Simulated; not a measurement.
Born–Oppenheimer molecular dynamics of ClH5Sn (7 atoms, charge 0, multiplicity 1). It starts at the highest image of a converged band. Of that band: A vibrational analysis at the climbing image gives 2 clearly imaginary modes (958i, 132i cm⁻¹): a point of higher order. A lower path may pass nearby, or the ends, which weren't checked, may share the extra mode.

Level of theory: RKS PBE-D4/def2-mTZVP.

```
ensemble                      : NVE (velocity Verlet)
time step                     : 0.5 fs
steps asked                   : 200
starting velocities drawn for : 300 K
seed                          : 11454
```

Frames 2.5 fs apart, positions in Å.

Velocities at 0 fs (Å/ps):

```
Sn -0.28 -0.04 -0.49
Cl 0.06 -0.24 1.71
H 10.64 33.32 -10.31
H 33.86 -14.29 -3.21
H -11.59 -8.09 -6.37
H 0.56 -2.62 -6.28
H -2.91 4.43 23.74
```

```xyz
7
Properties=species:S:1:pos:R:3 time_fs=0 energy_less_start_eV=0.000 T=300
Sn -0.242 0.000 -0.208
Cl 0.003 0.000 2.708
H 1.462 0.000 0.003
H -0.786 1.458 -0.944
H -0.786 -1.458 -0.944
H -1.867 0.000 0.947
H -1.341 0.000 1.756
7
Properties=species:S:1:pos:R:3 time_fs=2.5 energy_less_start_eV=0.042 T=236
Sn -0.242 0.000 -0.209
Cl 0.003 -0.001 2.712
H 1.486 0.082 -0.022
H -0.704 1.428 -0.955
H -0.813 -1.475 -0.959
H -1.863 -0.006 0.933
H -1.346 0.011 1.814
7
Properties=species:S:1:pos:R:3 time_fs=5 energy_less_start_eV=0.082 T=174
Sn -0.243 -0.001 -0.210
Cl 0.003 -0.001 2.716
H 1.494 0.154 -0.044
H -0.640 1.430 -0.984
H -0.828 -1.477 -0.965
H -1.851 -0.009 0.927
H -1.337 0.020 1.864
7
Properties=species:S:1:pos:R:3 time_fs=7.5 energy_less_start_eV=0.057 T=213
Sn -0.244 -0.002 -0.211
Cl 0.002 -0.002 2.721
H 1.482 0.208 -0.059
H -0.598 1.465 -1.033
H -0.824 -1.459 -0.964
H -1.824 -0.006 0.925
H -1.302 0.025 1.909
7
Properties=species:S:1:pos:R:3 time_fs=10 energy_less_start_eV=0.004 T=294
Sn -0.244 -0.002 -0.213
Cl 0.000 -0.002 2.726
H 1.454 0.240 -0.059
H -0.575 1.506 -1.090
H -0.804 -1.433 -0.961
H -1.780 0.006 0.917
H -1.230 0.028 1.957
7
Properties=species:S:1:pos:R:3 time_fs=12.5 energy_less_start_eV=-0.050 T=376
Sn -0.245 -0.003 -0.214
Cl -0.001 -0.003 2.732
H 1.425 0.249 -0.041
H -0.564 1.519 -1.139
H -0.771 -1.418 -0.970
H -1.720 0.026 0.885
H -1.131 0.029 2.016
7
Properties=species:S:1:pos:R:3 time_fs=15 energy_less_start_eV=-0.060 T=393
Sn -0.247 -0.002 -0.217
Cl -0.001 -0.004 2.741
H 1.410 0.240 0.002
H -0.560 1.489 -1.175
H -0.729 -1.428 -1.001
H -1.650 0.056 0.822
H -1.060 0.031 2.068
7
Properties=species:S:1:pos:R:3 time_fs=17.5 energy_less_start_eV=-0.199 T=607
Sn -0.249 -0.001 -0.220
Cl 0.003 -0.004 2.755
H 1.412 0.214 0.068
H -0.558 1.421 -1.201
H -0.674 -1.457 -1.052
H -1.598 0.094 0.748
H -1.091 0.038 2.076
7
Properties=species:S:1:pos:R:3 time_fs=20 energy_less_start_eV=-0.253 T=691
Sn -0.251 0.000 -0.225
Cl 0.009 -0.005 2.772
H 1.421 0.174 0.153
H -0.559 1.338 -1.232
H -0.605 -1.486 -1.107
H -1.606 0.138 0.703
H -1.174 0.048 2.070
7
Properties=species:S:1:pos:R:3 time_fs=22.5 energy_less_start_eV=-0.320 T=795
Sn -0.252 0.001 -0.231
Cl 0.015 -0.007 2.790
H 1.418 0.124 0.246
H -0.562 1.272 -1.287
H -0.521 -1.496 -1.148
H -1.684 0.185 0.704
H -1.212 0.058 2.100
7
Properties=species:S:1:pos:R:3 time_fs=25 energy_less_start_eV=-0.422 T=953
Sn -0.253 0.001 -0.237
Cl 0.018 -0.008 2.809
H 1.389 0.070 0.339
H -0.567 1.238 -1.372
H -0.431 -1.483 -1.166
H -1.784 0.227 0.724
H -1.174 0.066 2.175
7
Properties=species:S:1:pos:R:3 time_fs=27.5 energy_less_start_eV=-0.350 T=842
Sn -0.254 0.002 -0.244
Cl 0.021 -0.009 2.830
H 1.335 0.019 0.423
H -0.564 1.223 -1.470
H -0.342 -1.458 -1.162
H -1.851 0.254 0.727
H -1.107 0.073 2.269
```

Of the whole run (100 fs, mean temperature of the second half 1571 K): The conserved energy stayed within 0.17 meV per atom of its start (net change 0.13 meV per atom), so the integration is sound. The kinetic energy rose, since the run started high on the potential surface and went downhill. It ends in pieces (ClH + H4Sn), so much of that is their flight and rotation, not heat. A run of 0.1 ps of so small a system gives no equilibrium averages. The orbitals stay closed-shell, which can raise the energy where a bond breaks towards radicals; this wasn't checked here.

Run time: 4.5 min on 1 thread of AMD EPYC 7R43 64-Core Processor (Zen 3) (shared host), peak memory 0.14 GiB.
